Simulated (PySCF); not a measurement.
C₄H₁₁NO₂SSi₂.
SMILES with atom numbers: `[O:1]=[S:2]1(=[O:3])[CH:4]=[C:5]([N:6]([SiH3:7])[SiH3:8])[CH2:9][CH2:10]1`

Structure used (GFN2-xTB), in Å, numbered top down from 1:
```xyz
21
C4H11NO2SSi2 angstrom
O      2.9307   -1.7289   -0.6277
S      2.4719   -0.8956    0.4526
O      3.2107   -0.9641    1.6849
C      0.7330   -1.0978    0.6995
C      0.0583   -0.1577    0.0370
N     -1.3066   -0.0190    0.0046
Si    -2.0859    0.9045   -1.2688
Si    -2.2225   -0.8592    1.2525
C      0.9197    0.8262   -0.7261
C      2.3093    0.8289   -0.1230
H      0.3544   -1.9241    1.2610
H     -3.4592    0.4218   -1.3291
H     -2.0477    2.3298   -0.9262
H     -1.3951    0.6423   -2.5295
H     -3.5520   -0.2583    1.2134
H     -1.5586   -0.5831    2.5231
H     -2.2842   -2.2866    0.9403
H      0.9724    0.4991   -1.7677
H      0.4640    1.8178   -0.7040
H      2.3816    1.4541    0.7615
H      3.0971    1.0667   -0.8286
```

NICS = −σ at a ghost point: NICS(0) at the centroid of the ring atoms, NICS(1) 1 Å to either side along the normal of their mean plane, zz for the tensor component along that normal. Level: GIAO PBE0/pcSseg-1 (PySCF, non-relativistic, gas phase) on the GFN2-xTB geometry, one conformer.

Ring bond lengths (Å), with Mayer bond orders in brackets: S2–C4 1.768 (0.89), C4–C5 1.333 (1.70), C5–C9 1.514 (1.05), C9–C10 1.515 (1.02), C10–S2 1.825 (0.88).

Problem. What do the NICS probes read (ppm)?

Solution. 
| ring | type | NICS(0) | NICS(1), two faces | NICS(1)zz, two faces | rms pucker (Å) | centre to ring atoms, mean (Å) |
| --- | --- | --- | --- | --- | --- | --- |
| S2–C4–C5–C9–C10 | 5-membered ring with S; formal bonds 1 double, 4 single | -4.9 | -3.9 / -2.8 | -2.0 / -0.9 | 0.15 | 1.34 |

Problem. What do they say, and how far can they be read as aromaticity?

Solution. 
- S2–C4–C5–C9–C10: mean NICS(1)zz -1.4 ppm, near zero. S2, C9, C10 have four or more neighbours, and the NICS criterion for π rings isn't applied.

Problem. At the first NICS(1) probe listed for ring S2–C4–C5–C9–C10, 1 Å off the ring, what do the in-plane components average?

Solution. The isotropic value is a third of the trace: (3 × -3.9 − (-2.0))/2 = -4.8 ppm.

The run took 1.9 min on an Arm Neoverse N1 with one thread (shared host). This is the whole shielding run at PBE0/pcSseg-1, SCF included.
